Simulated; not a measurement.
Input (PBE0/def2-QZVPP):
A basis named .json is the Basis Set Exchange file of that set.

Input:
```yaml
crystal:
  periodic: [false, false, false]
  atoms:
    - {symbol: Re, position_ang: [-0.00000000, -0.00000000, -0.40844463]}
    - {symbol: Cl, position_ang: [0.00000000, 0.00000000, 1.80196162]}
basis:
  gaussian:
    orbitals: def2-QZVPP.json
hamiltonian:
  xc: {name: PBE0}
magnetization: {spin_polarized: true, initial_magnetization: 4}
```

Output:

```
Functional definition: PBE0
integrals: 0.06 GiB planned
845 factors; their error is unknown
mean field: 0.77 GiB planned
mean field evaluation 1: about -14646.6942 eV, gradient 1.3e1 eV
mean field evaluation 2: about -14646.4750 eV, gradient 1.7e1 eV
mean field evaluation 4: about -14647.7029 eV, gradient 2.3e0 eV
mean field evaluation 8: about -14647.7555 eV, gradient 1.2e-1 eV
mean field evaluation 16: about -14647.7557 eV, gradient 6.9e-4 eV
mean field evaluation 32: about -14647.2952 eV, gradient 5.4e0 eV
mean field -14647.75566541 eV, -538.2950920984 hartree, gradient 9.1e-6 eV, S^2 6.030761; 2 other end points of the search recorded, 0 dependent functions left out
reference -14647.75569241 eV, -538.2950930906 hartree; 18, 14 occupied and 140, 144 virtual orbitals, 845 factors
Total energy: -14647.75569241 eV, -538.2950930906 hartree
```

The spin state was set by rule; other spins were not relaxed.
